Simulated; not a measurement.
The input (input.yaml):

```yaml
crystal:
  periodic: [false, false, false]
  atoms:
    - { symbol: B, position_ang: [-0.7257, -0.9956, 0.4279] }
    - { symbol: Cl, position_ang: [-1.9244, 0.1788, -0.9564] }
    - { symbol: Cl, position_ang: [-0.5822, -2.6006, -0.3031] }
    - { symbol: Cl, position_ang: [-1.5536, -0.8945, 1.9874] }
    - { symbol: H, position_ang: [-0.4448, 1.1129, -0.8338] }
    - { symbol: Si, position_ang: [1.0332, 0.4032, 0.089] }
    - { symbol: H, position_ang: [0.4402, 1.7078, -0.7162] }
    - { symbol: H, position_ang: [1.71, 1.0996, 1.1774] }
    - { symbol: H, position_ang: [2.0474, -0.0118, -0.8722] }
magnetization:
  spin_polarized: true
basis:
  gaussian: { orbitals: def2-SVP }
hamiltonian:
  xc: pbe
relax:
  f_tol: 0.15
  max_steps: 25
  restrain:
    - { distance: [0, 5], at: 1.95, k: 30.0 }
    - { distance: [4, 1], at: 1.33, k: 30.0 }
    - { distance: [0, 1], at: 3.16, k: 30.0 }
    - { distance: [4, 5], at: 2.72, k: 30.0 }
```

Command:

```bash
$ dft run input.yaml --threads 4 --pin off --max-ram 5120MiB --backend cpu --events-out ev --progress --plain --runs-dir out
```

Hardware: 4 threads of Arm Neoverse N1, with other jobs on the host.

**Question.** Roughly how long does this run take, and how much memory?

**Answer.** 40 s, with a peak of 0.19 GiB, for 12 ionic steps.
